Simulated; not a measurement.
Species: Dy+. Configuration: [Xe] 4f10 6s1 (the NIST ground configuration). Calculated with a radial shooting solver on a logarithmic mesh with Libxc functionals: Dirac Kohn-Sham, PBE, spin-unpolarised, spherical densities, finite nucleus; open shells fill j = l - 1/2 first; Fermi nuclear charge, rms radius 5.2218 fm.

Radial electron density D(r) = 4 pi r^2 rho(r):

```
   r/bohr * D(r) (the largest magnitude, 117, reaches the edge; | marks zero)
 0.001404 |   *
 0.001635 |    *
 0.001903 |     *
 0.002216 |       *
 0.002579 |         *
 0.003027 |           *
 0.003524 |              *
 0.004102 |                 *
 0.004775 |                    *
 0.005559 |                        *
 0.006472 |                            *
 0.007595 |                                *
 0.008842 |                                   *
  0.01029 |                                      *
  0.01198 |                                         *
  0.01395 |                                          *
  0.01624 |                                         *
  0.01906 |                                        *
  0.02219 |                                      *
  0.02583 |                                     *
  0.03007 |                                     *
    0.035 |                                       *
  0.04108 |                                           *
  0.04782 |                                                *
  0.05567 |                                                    *
  0.06481 |                                                      *
  0.07545 |                                                    *
  0.08784 |                                                *
   0.1031 |                                          *
     0.12 |                                         *
   0.1397 |                                           *
   0.1626 |                                               *
   0.1893 |                                                *
   0.2204 |                                           *
   0.2587 |                                 *
   0.3011 |                        *
   0.3505 |                    *
   0.4081 |                      *
   0.4751 |                         *
   0.5575 |                       *
    0.649 |                   *
   0.7556 |             *
   0.8796 |         *
    1.024 |      *
    1.192 |     *
    1.399 |    *
    1.629 |  *
    1.896 | *
    2.207 |*
     2.57 |*
    2.991 *
     3.51 *
    4.087 *
    4.758 *
    5.539 *
    6.448 *
    7.506 *
    8.809 *
    10.25 *
```

D(r) has 4 maxima, at r = 0.0146, 0.0648, 0.180, 0.494 bohr, and minima at 0.0284, 0.119, 0.353 bohr, inside which lie 2.02, 11.19, 29.46 electrons.

Run time: the calculation behind this took 0.27 s of wall time on one thread (processor not recorded).
